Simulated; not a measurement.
A single point on C2H4FSi2, SMILES `F[SiH2]C#C[SiH2]` radical.

```yaml
crystal:
  periodic: [false, false, false]
  atoms:
    - {symbol: F, position_ang: [0.332261, 0.940578, -2.924614]}
    - {symbol: Si, position_ang: [0.348800, 1.510991, -1.434473]}
    - {symbol: C, position_ang: [0.050485, 0.151785, -0.265885]}
    - {symbol: C, position_ang: [-0.145768, -0.726206, 0.557374]}
    - {symbol: Si, position_ang: [-0.449461, -2.134907, 1.640193]}
    - {symbol: H, position_ang: [-0.729798, 2.514986, -1.312954]}
    - {symbol: H, position_ang: [1.681165, 2.099747, -1.180806]}
    - {symbol: H, position_ang: [-1.716180, -1.983211, 2.394811]}
    - {symbol: H, position_ang: [0.716997, -2.420061, 2.509154]}
basis:
  gaussian: {orbitals: def2-QZVPP}
magnetization: {spin_polarized: true, initial_magnetization: 1}
correlation: {method: mp2}
scf: {omitted_lower_state_checks: [cluster_reference]}
```

```sh
$ dft run in.yaml --threads 4 --pin off --events-out ev --progress --plain --max-ram 10444MiB
```

Output, abridged:

```
Functional definition: HF
2571 factors; integrals over basis functions are off by at most 8.1e-4 eV
mean field evaluation 1: about -20552.7093 eV, gradient 2.9e1 eV
mean field evaluation 2: about -20552.7129 eV, gradient 2.9e1 eV
mean field evaluation 4: about -20557.5232 eV, gradient 3.4e0 eV
mean field evaluation 8: about -20557.7326 eV, gradient 3.0e-1 eV
mean field evaluation 16: about -20557.7555 eV, gradient 8.8e-6 eV
mean field -20557.75554583 eV, -755.4835817619 hartree, gradient 8.8e-6 eV, S^2 0.895345; 3 other end points of the search recorded, 0 dependent functions left out
13 core orbitals not correlated: weight in the atoms' cores, before any rotation towards them, 1.000 or more for the frozen orbitals, at most 0.000 for the correlated occupied ones
reference -20557.75554583 eV, -755.4835817619 hartree; 14, 13 occupied and 404, 405 virtual orbitals, 2571 factors
second order -22.09123776 eV of doubles, -0.00000000 eV of singles
Total energy: -20579.84678359 eV, -756.2954197758 hartree
Checks for a lower state left out: cluster_reference
```

Hardware: 4 threads of an AMD EPYC 9R45 on a shared host. Wall time 18 s, peak host memory 2.2 GiB.
